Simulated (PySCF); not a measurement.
C$_{2}$H$_{4}$I (SMILES C[CH]I), doublet, geometry from GFN2-xTB (core potentials on I). Base run: PySCF with DF-HF/def2-TZVP.

The PySCF input:
```python
from pyscf import gto, scf

mol = gto.M(
    atom='''
C    -2.394361    0.280555    0.618294
C    -1.044859    0.872309    0.612528
I     0.562676   -0.174549   -0.186146
H    -3.017663    0.802578    1.344775
H    -2.888038    0.370817   -0.358207
H    -2.362735   -0.778850    0.868952
H    -0.918050    1.939375    0.625264
''',
    basis='def2-tzvp',
    ecp={'I': 'def2-tzvp'},
    charge=0,
    spin=1,
    verbose=5,
)

mf = scf.UHF(mol)
mf = mf.density_fit(auxbasis='def2-universal-jkfit')
mf.kernel()
mf.analyze()
```

Each row names what was changed in the base input (with any setting that the change needs).

```csv
change,ΔE vs base (eV),<S^2>,SCF cycles,dipole (D)
base,0.00,0.775,18,1.74
reference = restricted open-shell,0.15,0.750,14,1.77
charge = 2; multiplicity = 2,22.76,0.764,24,-
charge = 1; multiplicity = 3,8.85,2.024,25,-
charge = 1; multiplicity = 1,7.85,0.000,14,-
charge = 0; multiplicity = 6,13.33,8.775,37,1.79
charge = 0; multiplicity = 4,4.34,3.782,24,1.02
charge = -1; multiplicity = 1,1.20,0.000,16,-
```

Open shells are given as the SCF converged; they aren't shown to be the lowest states, and a large step between rows can be another state.

All states are at the same geometry, so the differences are vertical. Another spin state of an ion may lie lower. Anions depend strongly on diffuse functions, and one that lies above the neutral species isn't bound at this level. A row whose <S^2> is well above S(S+1) is a mixture of spin states.
